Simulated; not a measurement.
Input (HF/def2-TZVP):

Input:
```yaml
crystal:
  periodic: [false, false, false]
  atoms:
    - {symbol: Mg, position_ang: [-0.00000000, -0.00000000, -1.83056583]}
    - {symbol: Mg, position_ang: [0.00000000, 0.00000000, 1.83056583]}
basis:
  gaussian:
    orbitals: def2-TZVP
hamiltonian:
  xc: {name: HF}
relax: {f_tol: 0.003, max_steps: 100}
```

End of the output:

```
reference -10863.13336934 eV, -399.2127880272 hartree; 12, 12 occupied and 52, 52 virtual orbitals, 592 factors
relax step   5: F+E_penalty+E_count = -10863.13336934 eV  Δ(F+E_penalty+E_count) = -1.303e-2 eV  max|allowed force component| = 2.415e-2 eV/Å  Δτ_max = 0.1902 Å  (19 SCF iters, accepted)
these checks for a lower state are left out or cut short: starts, cluster_reference, orbital_swaps, neighbouring_geometries, increment
integrals: 0.01 GiB planned
592 factors; integrals over basis functions are off by at most 5.1e-4 eV
mean field: 0.10 GiB planned
mean field -10863.14016917 eV, -399.2130379160 hartree, gradient 6.2e-6 eV, S^2 0.000000; 0 other end points of the search recorded, 0 dependent functions left out
the calculation of the forces begins
reference -10863.14016917 eV, -399.2130379160 hartree; 12, 12 occupied and 52, 52 virtual orbitals, 592 factors
relax step   6: F+E_penalty+E_count = -10863.14016917 eV  Δ(F+E_penalty+E_count) = -6.800e-3 eV  max|allowed force component| = 1.202e-2 eV/Å  Δτ_max = 0.1950 Å  (18 SCF iters, accepted)
these checks for a lower state are left out or cut short: starts, cluster_reference, orbital_swaps, neighbouring_geometries, increment
integrals: 0.01 GiB planned
592 factors; integrals over basis functions are off by at most 4.8e-4 eV
mean field: 0.10 GiB planned
mean field -10863.14348176 eV, -399.2131596515 hartree, gradient 1.9e-5 eV, S^2 0.000000; 0 other end points of the search recorded, 0 dependent functions left out
the calculation of the forces begins
reference -10863.14348176 eV, -399.2131596515 hartree; 12, 12 occupied and 52, 52 virtual orbitals, 592 factors
relax step   7: F+E_penalty+E_count = -10863.14348176 eV  Δ(F+E_penalty+E_count) = -3.313e-3 eV  max|allowed force component| = 5.800e-3 eV/Å  Δτ_max = 0.1934 Å  (18 SCF iters, accepted)
these checks for a lower state are left out or cut short: starts, cluster_reference, orbital_swaps, neighbouring_geometries, increment
integrals: 0.01 GiB planned
592 factors; integrals over basis functions are off by at most 3.8e-4 eV
mean field: 0.10 GiB planned
mean field -10863.14497797 eV, -399.2132146364 hartree, gradient 4.0e-6 eV, S^2 0.000000; 0 other end points of the search recorded, 0 dependent functions left out
the calculation of the forces begins
reference -10863.14497797 eV, -399.2132146364 hartree; 12, 12 occupied and 52, 52 virtual orbitals, 592 factors
relax step   8: F+E_penalty+E_count = -10863.14497797 eV  Δ(F+E_penalty+E_count) = -1.496e-3 eV  max|allowed force component| = 2.833e-3 eV/Å  Δτ_max = 0.1801 Å  (18 SCF iters, accepted)
these checks for a lower state are left out or cut short: starts, cluster_reference, orbital_swaps, neighbouring_geometries, increment
integrals: 0.01 GiB planned
592 factors; integrals over basis functions are off by at most 3.5e-4 eV
mean field: 0.10 GiB planned
mean field -10863.14516120 eV, -399.2132213698 hartree, gradient 1.3e-5 eV, S^2 0.000000; 0 other end points of the search recorded, 0 dependent functions left out
the calculation of the forces begins
reference -10863.14516120 eV, -399.2132213698 hartree; 12, 12 occupied and 52, 52 virtual orbitals, 592 factors
relax step   9: F+E_penalty+E_count = -10863.14516120 eV  Δ(F+E_penalty+E_count) = -1.832e-4 eV  max|allowed force component| = 2.458e-3 eV/Å  Δτ_max = 0.0347 Å  (14 SCF iters, accepted)
integrals: 0.01 GiB planned
592 factors; integrals over basis functions are off by at most 3.5e-4 eV
mean field: 0.10 GiB planned
mean field evaluation 64: about -10863.1452 eV, gradient 1.3e-5 eV
mean field -10863.14516120 eV, -399.2132213698 hartree, gradient 1.3e-5 eV, S^2 0.000000; 1 other end points of the search recorded, 0 dependent functions left out
the calculation of the forces begins
reference -10863.14516120 eV, -399.2132213698 hartree; 12, 12 occupied and 52, 52 virtual orbitals, 592 factors
Total energy: -10863.14516120 eV, -399.2132213698 hartree
Atom 0 at     0.000000     0.000000    -3.034846 Å, force     0.000000    -0.000000    -0.002458 eV/Å
Atom 1 at    -0.000000    -0.000000     3.034846 Å, force     0.000000     0.000000     0.002458 eV/Å
Dipole moment:    -0.000000     0.000000     0.000000 e Å
```
